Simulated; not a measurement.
nido-B6H10 (Et for H, site c on B) (C2H14B6). Total charge 0; singlet. Geometry r2SCAN-D4/def2-SVP.

```csv
atom,x (Å),y (Å),z (Å)
B1,-0.1559,1.4441,-0.0345
B2,1.0915,1.6759,-1.2174
B3,0.8161,-1.0850,-0.6280
B4,1.7804,0.0644,-1.6265
B5,1.3611,0.4581,0.0255
B6,-0.3198,-0.1623,0.3478
C7,-0.9637,-0.8522,1.6214
C8,-2.4963,-0.8696,1.5910
H9,-0.4489,2.4303,0.5866
H10,1.6392,2.6997,-1.5154
H11,1.1596,-2.2184,-0.4368
H12,2.8609,-0.1473,-2.0979
H13,2.2009,0.5611,0.8775
H14,-0.6247,-0.2701,2.4986
H15,-0.5797,-1.8762,1.7772
H16,-2.9226,-1.3141,2.5051
H17,-2.9030,0.1494,1.4895
H18,-2.8765,-1.4550,0.7367
H19,-0.2578,1.6799,-1.3482
H20,1.1558,0.9275,-2.3882
H21,0.9754,-0.9136,-1.9853
H22,-0.4921,-0.9264,-0.7786
```

Task: Estimate the orbital energies around the gap (eV) with HF/STO-3G, PBE-D4/def2-TZVP, r2SCAN-D4/def2-TZVP, B97M-V/def2-TZVP, PBE0-D4/def2-TZVP.

Result: 
```
orbital  HF/STO-3G  PBE-D4/def2-TZVP  r2SCAN-D4/def2-TZVP  B97M-V/def2-TZVP  PBE0-D4/def2-TZVP
HOMO−13     -16.54            -11.91               -12.37            -12.47             -13.50
HOMO−12     -15.61            -10.88               -11.35            -11.45             -12.54
HOMO−11     -15.17            -10.54               -10.96            -10.99             -12.14
HOMO−10     -14.81            -10.21               -10.64            -10.74             -11.80
 HOMO−9     -14.07             -9.76               -10.16            -10.27             -11.28
 HOMO−8     -13.34             -9.26                -9.60             -9.67             -10.66
 HOMO−7     -12.89             -9.14                -9.48             -9.55             -10.52
 HOMO−6     -12.55             -8.77                -9.10             -9.21             -10.16
 HOMO−5     -12.19             -8.39                -8.71             -8.84              -9.75
 HOMO−4     -11.94             -8.36                -8.70             -8.81              -9.72
 HOMO−3     -11.41             -8.19                -8.49             -8.62              -9.47
 HOMO−2     -11.23             -7.88                -8.18             -8.32              -9.21
 HOMO−1     -10.66             -7.35                -7.62             -7.78              -8.67
   HOMO      -8.12             -6.13                -6.30             -6.41              -7.16
   LUMO       6.00             -1.95                -1.72             -1.78              -1.05
 LUMO+1       6.44             -1.74                -1.52             -1.62              -0.86
 LUMO+2      11.63              0.06                 0.68              0.17               0.73
 LUMO+3      12.19              0.55                 1.15              0.64               1.28
 LUMO+4      13.20              0.59                 1.23              0.67               1.37
 LUMO+5      14.45              0.83                 1.36              0.99               1.57
```

Run times: 5 timed runs behind this (inputs of 22 atoms) needed 0.25 to 18 s of wall time each (median 7.5 s), on 4 threads of Arm Neoverse V2. For example: PBE-D4/def2-TZVP single point, 5.5 s; PBE0-D4/def2-TZVP single point, 7.5 s; r2SCAN-D4/def2-TZVP single point, 8.5 s; B97M-V/def2-TZVP single point, 18 s. Launch command: `dft run in.yaml --threads 4 --pin off --events-out ev --progress --plain --max-ram 4787MiB`. This isn't a like-for-like benchmark. The hosts were shared, and the program was a development build.
